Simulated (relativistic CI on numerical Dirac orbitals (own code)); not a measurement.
# Line list: Forbidden lines, Mc LXXX

Method of calculation: Dirac-Coulomb-Breit CI, separate exchange-only KLI orbitals for each configuration, model QED, unscaled Slater integrals (own radial code, finite nucleus).

Configuration list (outside the closed core [Ar] 3d10): 4s2 4p6, 4s2 4p5 4d, 4s2 4p5 4f, 4s 4p6 4d, 4s 4p6 4f, 4s2 4p5 5s, 4p6 4d2, 4p5 4d3, 4p5 4d2 4f, 4p5 4d2 5s, 4p6 4f2, 4p5 4d 4f2, 4p5 4f3, 4p5 4f2 5s. Double excitations out of closed p, d and f shells are left out; levels of such configurations are missing from the list, as are those of other unlisted configurations, and high levels can miss mixing partners.

```csv
λ vac (Å),Lower,Upper,Type,A (s⁻¹),E lower (eV),E upper (eV)
6.6398,4s 4p6 4d 3D_1 [22],4p6 4d2 3P_1 [43],E2,3.88e+10,1659.02,3526.32
6.6514,4s 4p6 4d 3D_1 [22],4p6 4d2 3P_2 [41],E2,2.87e+10,1659.02,3523.05
6.6655,4s 4p6 4d 3D_2 [23],4p6 4d2 3P_1 [43],E2,4.59e+09,1666.25,3526.32
6.6665,4s 4p6 4d 3D_2 [23],4p6 4d2 1G_4 [42],E2,3.82e+10,1666.25,3526.07
6.6773,4s 4p6 4d 3D_2 [23],4p6 4d2 3P_2 [41],E2,1.28e+10,1666.25,3523.05
6.6789,4s 4p6 4d 3D_1 [22],4p6 4d2 3F_3 [40],E2,1.67e+10,1659.02,3515.37
6.7050,4s 4p6 4d 3D_2 [23],4p6 4d2 3F_3 [40],E2,2.68e+10,1666.25,3515.37
7.1657,4s2 4p5 4d 3P°_0 [2],4s2 4p5 5s 3P°_2 [30],E2,4.20e+09,303.81,2034.06
7.1838,4s2 4p5 4d 3F°_2 [18],4s2 4p5 5s 3P°_0 [36],E2,4.16e+10,1407.20,3133.10
7.2156,4s2 4p5 4d 3P°_1 [3],4s2 4p5 5s 3P°_2 [30],E2,1.17e+10,315.77,2034.06
7.2233,4s2 4p5 4d 3F°_3 [4],4s2 4p5 5s 3P°_2 [30],E2,1.17e+10,317.62,2034.06
7.2360,4s2 4p5 4d 3D°_2 [5],4s2 4p5 5s 3P°_2 [30],E2,1.43e+10,320.62,2034.06
7.3745,4s 4p6 4d 3D_2 [23],4p6 4d2 3P_0 [39],E2,4.89e+10,1666.25,3347.51
7.3746,4s 4p6 4d 3D_3 [24],4p6 4d2 3P_1 [43],E2,2.26e+10,1845.09,3526.32
7.3757,4s 4p6 4d 3D_3 [24],4p6 4d2 1G_4 [42],E2,9.12e+09,1845.09,3526.07
7.3890,4s 4p6 4d 3D_3 [24],4p6 4d2 3P_2 [41],E2,1.90e+10,1845.09,3523.05
7.4219,4s 4p6 4d 3D_1 [22],4p6 4d2 3F_2 [38],E2,1.49e+10,1659.02,3329.54
7.4230,4s 4p6 4d 3D_3 [24],4p6 4d2 3F_3 [40],E2,1.41e+10,1845.09,3515.37
7.4431,4s 4p6 4d 1D_2 [25],4p6 4d2 1G_4 [42],E2,1.65e+10,1860.31,3526.07
7.4541,4s 4p6 4d 3D_2 [23],4p6 4d2 3F_2 [38],E2,3.22e+10,1666.25,3329.54
7.4566,4s 4p6 4d 1D_2 [25],4p6 4d2 3P_2 [41],E2,5.76e+09,1860.31,3523.05
7.4912,4s 4p6 4d 1D_2 [25],4p6 4d2 3F_3 [40],E2,7.75e+09,1860.31,3515.37
8.0731,4s2 4p5 4d 3P°_2 [20],4s2 4p5 5s 3P°_0 [36],E2,4.49e+10,1597.32,3133.10
8.0770,4s2 4p5 4d 3F°_4 [6],4s2 4p5 5s 3P°_2 [30],E2,2.70e+10,499.04,2034.06
8.1025,4s2 4p5 4d 1D°_2 [7],4s2 4p5 5s 3P°_2 [30],E2,4.23e+09,503.85,2034.06
8.1541,4s2 4p5 4d 3D°_3 [8],4s2 4p5 5s 3P°_2 [30],E2,1.18e+10,513.55,2034.06
11.237,4s2 4p5 4d 3P°_0 [2],4s2 4p5 4d 3F°_2 [18],E2,5.85e+08,303.81,1407.20
11.242,4s2 4p5 4d 3F°_4 [6],4s2 4p5 4d 3F°_3 [21],E2,1.28e+09,499.04,1601.87
11.242,4s2 4p5 4d 3F°_4 [6],4s2 4p5 4d 3F°_3 [21],M1,6.34e+09,499.04,1601.87
11.289,4s2 4p5 4d 3F°_4 [6],4s2 4p5 4d 3P°_2 [20],E2,3.43e+09,499.04,1597.32
11.292,4s2 4p5 4d 1D°_2 [7],4s2 4p5 4d 3F°_3 [21],M1,7.81e+08,503.85,1601.87
11.292,4s2 4p5 4d 1D°_2 [7],4s2 4p5 4d 3F°_3 [21],E2,1.62e+09,503.85,1601.87
11.329,4s2 4p5 5s 1P°_1 [31],4s2 4p5 5s 3P°_0 [36],M1,9.85e+09,2038.67,3133.10
11.339,4s2 4p5 4d 1D°_2 [7],4s2 4p5 4d 3P°_2 [20],M1,3.81e+09,503.85,1597.32
11.360,4s2 4p5 4d 3P°_1 [3],4s2 4p5 4d 3F°_2 [18],E2,1.48e+09,315.77,1407.20
11.379,4s2 4p5 4d 3F°_3 [4],4s2 4p5 4d 3F°_2 [18],E2,1.57e+09,317.62,1407.20
11.379,4s2 4p5 4d 3F°_3 [4],4s2 4p5 4d 3F°_2 [18],M1,6.79e+09,317.62,1407.20
11.392,4s2 4p5 4d 3D°_3 [8],4s2 4p5 4d 3F°_3 [21],E2,1.64e+09,513.55,1601.87
11.392,4s2 4p5 4d 3D°_3 [8],4s2 4p5 4d 3F°_3 [21],M1,2.70e+09,513.55,1601.87
11.410,4s2 4p5 4d 3D°_2 [5],4s2 4p5 4d 3F°_2 [18],E2,1.90e+09,320.62,1407.20
11.410,4s2 4p5 4d 3D°_2 [5],4s2 4p5 4d 3F°_2 [18],M1,2.42e+09,320.62,1407.20
11.440,4s2 4p5 4d 3D°_3 [8],4s2 4p5 4d 3P°_2 [20],E2,1.56e+09,513.55,1597.32
11.440,4s2 4p5 4d 3D°_3 [8],4s2 4p5 4d 3P°_2 [20],M1,3.01e+09,513.55,1597.32
11.750,4s2 4p5 4d 1P°_1 [9],4s2 4p5 4d 3F°_3 [21],E2,9.55e+08,546.64,1601.87
11.800,4s2 4p5 4d 1P°_1 [9],4s2 4p5 4d 3P°_2 [20],M1,2.89e+09,546.64,1597.32
```

Terms are leading LS components. Brackets give the number of a level in order of energy, since labels repeat. The list gives strong lines, with weight on those to low levels, among the lowest 200 of 1737 levels, so that lines to higher ones, which can be the strongest, are missing. Levels whose partners in the same complex of configurations lie outside the list can be far off, and so can their lines. Rates are taken at the computed energies, electric ones in the length gauge.

At this charge energies of transitions that change n are usually good to better than 1 %, and those within a shell (Δn = 0) to a few per cent.

Problem. From the table, what is the radiative lifetime of 4s2 4p5 5s 3P°_2?

Solution. The listed rates from this level add up to about 8.49e+10 s⁻¹, 99 % of its decay; with all channels τ = 1.17e-11 s.

LS names give the leading component of a level, which can be under half, so a name can repeat, a term be missing and a line seem to break the LS rules.

Cost: the calculation behind this needed 0.93 s of wall time on one thread of Intel Xeon 6975P-C (Granite Rapids). The host was shared with other jobs, which can slow a run.
